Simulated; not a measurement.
Reactions of CH₆ClNSi (`NC[SiH2]Cl`).

Gas-phase electronic energies from the program, PBE0-D4/def2-TZVP geometries. CCSD(T)/CBS adds triple-zeta CCSD(T) − MP2 to the extrapolated MP2 energy (def2 sets, frozen cores). This one scheme is used for every species. DFT in def2-TZVPP. For Ge outer-core shells are correlated without core-valence functions, which leaves a few kJ/mol of doubt a bond. Scalar relativity is left out up to krypton. Each species was taken in one conformer, which may not be the lowest.

```csv
reaction,ωB97X-V (kJ/mol),CCSD(T)/CBS(def2) (kJ/mol)
`NC[SiH2]Cl` + `C[SiH2]O` → `C[SiH2]O[SiH2]Cl` + CH₃NH₂,-127,-129
`NC[SiH2]Cl` + `[CH2]1[NH][AlH]1` → `NC[SiH3]` + `[Cl][Al]1[CH2][NH]1`,-48,-50
`NC[SiH2]Cl` + `BN[SiH2][SiH3]` → `BN([SiH2][SiH3])[SiH2]Cl` + CH₃NH₂,-57,-62
`NC[SiH2]Cl` + `Cl[SiH2][SiH](Cl)Cl` → `NC[SiH2][SiH2]Cl` + `Cl[SiH](Cl)Cl`,3,3
`NC[SiH2]Cl` + `[SH][GeH2][Cl]` → `Cl[SiH2][GeH2][Cl]` + `NCS`,83,82
`NC[SiH2]Cl` + `CC(N)=C=O` → `NC[SiH2]N` + `CC(Cl)=C=O`,54,52
`NC[SiH2]Cl` + `[SH][GeH3]` → `Cl[SiH2][S][GeH3]` + CH₃NH₂,-66,-71
`NC[SiH2]Cl` + `C#CS` → `C#CSCN` + `[SiH3]Cl`,12,12
`NC[SiH2]Cl` + `[OH][GeH]([F])[GeH3]` → `[OH][GeH]([F])[SiH2]Cl` + `N[CH2][GeH3]`,41,39
`NC[SiH2]Cl` + `[SH][Ge]([SH])([SH])[Cl]` → `NC[SiH2]S` + `[SH][Ge]([SH])([Cl])[Cl]`,22,25
```

Largest T1 diagnostic: 0.015, for `[CH2]1[NH][AlH]1`.

Wall times of runs on species here (5 to 15 atoms): PBE0-D4/def2-TZVPP single point (29 runs), 1.1 to 17 s each on 2 to 4 threads, plus one NVIDIA H100 GPU for one of the runs; PBE0-D4/def2-TZVP vibrational analysis (25 runs), 13 s to 6.2 min each on 2 to 4 threads. They ran on various AMD EPYC, Arm Neoverse and Intel Xeon processors (where recorded). Some hosts and some GPUs were shared with other jobs. The program was a development build.
